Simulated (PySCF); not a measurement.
Someone meant to run PySCF with MP2/STO-3G on C6H6N (SMILES Nc1c[c]ccc1), doublet (typed; the unrestricted solution is spin-contaminated), geometry from GFN2-xTB.

Input for PySCF:
```python
from pyscf import gto, scf, mp

mol = gto.M(
    atom='''
N     2.25848506    0.30454530    0.09464035
C     0.89426149    0.11123477   -0.00030086
C     0.38031956   -1.03938007   -0.62176346
C    -0.96710454   -1.21532981   -0.62123305
C    -1.87854267   -0.36251902   -0.07013873
C    -1.36589402    0.78233125
C    -0.00477133    1.01153294    0.57176580
H     2.56320261    1.25158448    0.25473652
H     2.82685067   -0.20926552   -0.55942857
H     1.05605836   -1.74803684   -1.07890025
H    -2.94045527   -0.54861779   -0.09584477
H    -2.04410231    1.49403119    0.98741667
H     0.37943953    1.90126711    1.05125139
''',
    basis='sto-3g',
    spin=1,
    verbose=5,
)

mf = scf.UHF(mol)
mf.kernel()

pt = mp.MP2(mf)
pt.kernel()
print('E(MP2) = %.10f' % pt.e_tot)
```

What the program printed (banner, timings and long lists left out):

```
Traceback (most recent call last):
  File "input.py", line 3, in <module>
  File "site-packages/pyscf/gto/mole.py", line 119, in M
  File "site-packages/pyscf/gto/mole.py", line 2558, in build
  File "site-packages/pyscf/gto/mole.py", line 394, in format_atom
  File "site-packages/pyscf/gto/mole.py", line 394, in <listcomp>
  File "site-packages/pyscf/gto/mole.py", line 372, in str2atm
ValueError: Coordinates error in C    -1.36589402    0.78233125
```

Task: Why isn't this the intended calculation, and what should change?

Result: The z coordinate of atom 6 was lost. The program stops before any SCF cycle: `ValueError: Coordinates error in C    -1.36589402    0.78233125`. Mend: give three coordinates.
```diff
-C    -1.36589402    0.78233125
+C    -1.36589402    0.78233125    0.53805143
```
The mended run converges to -281.91705 Eh.
